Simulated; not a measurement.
Cu(IH)F (C₃H₄CuFN₂), relaxed as a singlet with RKS PBE0-D4/def2-SVP, starting from the GFN2-xTB geometry. Force threshold 0.02 eV/Å.

Start:

```xyz
11

Cu   -1.978   -1.260   -1.024
C    -0.524   -0.335   -0.271
N     0.783   -0.685   -0.274
C     1.557    0.240    0.374
C     0.717    1.209    0.803
N    -0.539    0.839    0.401
H     1.130   -1.526   -0.705
H     2.616    0.139    0.475
H     0.908    2.109    1.348
H    -1.379    1.366    0.577
F    -3.290   -2.095   -1.705
```

| step | energy (eV) | largest force component (eV/Å) | SCF passes |
| --- | --- | --- | --- |
| 1 | -53485.4696 | 1.747 | 19 |
| 2 | -53485.5256 | 0.994 | 24 |
| 3 | -53485.5434 | 0.109 | 24 |
| 4 | -53485.5436 | 0.017 | 16 |

Force components are those of the run's own axes.

End:

```xyz
11

Cu   -1.9725   -1.2573   -1.0214
C    -0.5314   -0.3391   -0.2752
N     0.7794   -0.6785   -0.2718
C     1.5690    0.2445    0.3785
C     0.7251    1.2178    0.8096
N    -0.5332    0.8350    0.3992
H     1.1162   -1.5265   -0.7082
H     2.6451    0.1402    0.4817
H     0.9183    2.1316    1.3638
H    -1.3835    1.3555    0.5695
F    -3.3325   -2.1232   -1.7255
```

By distances, no bond broke or formed. The bond that changes most is Cu1–F11, from 1.70 to 1.76 Å (atoms count from 1).

No frequencies were taken in this run, so the end may be a saddle point.

Hardware: 2 threads of AMD EPYC 7R13 on a shared host. Wall time 15 s.
